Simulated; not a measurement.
Results of a calculation; reference values are marked as such.
Q: The mean radii <r> (bohr) of the occupied orbitals of an atom or ion are listed with their occupations. Code: a radial shooting solver on a logarithmic mesh with Libxc functionals. Model: Dirac Kohn-Sham, PBE, spin-unpolarised, spherical densities, finite nucleus; Fermi nuclear charge, rms radius of each element as measured or else 0.836 A^(1/3) + 0.57 fm.

orbital  occ.       <r>
1s1/2       2  0.008990
2s1/2       2   0.03680
2p1/2       2   0.02801
2p3/2       4   0.04237
3s1/2       2   0.09839
3p1/2       2   0.09029
3p3/2       4    0.1159
3d3/2       4   0.09851
3d5/2       6    0.1053
4s1/2       2    0.2113
4p1/2       2    0.2060
4p3/2       4    0.2522
4d3/2       4    0.2430
4d5/2       6    0.2548
4f5/2       6    0.2337
4f7/2       8    0.2392
5s1/2       2    0.4151
5p1/2       2    0.4191
5p3/2       4    0.5071
5d3/2       4    0.5307
5d5/2       6    0.5555
6s1/2       2    0.8251
6p1/2       2    0.8674
5f5/2       6    0.6200
5f7/2       8    0.6344
6p3/2       4     1.081
6d3/2       4     1.310
6d5/2       6     1.398
7s1/2       2     1.890
7p1/2       2     2.217
7p3/2       3     3.185

Name the element and its charge. Open shells, if any, fill j = l - 1/2 first.

A: Z = 117, tennessine, charge 0: Ts in [Rn] 5f14 6d10 7s2 7p5. The 1s radius gives Z: for a bare nucleus <r> = (2 gamma + 1)/(2Z) with gamma = sqrt(1 - (Z/c)^2), 0.008723 bohr for Z = 117, and screening makes it slightly larger (0.008990 here). The occupations add up to 117, and the charge is Z minus that.

Timing: the run behind this needed 0.29 s (wall time) on one thread (processor not recorded).
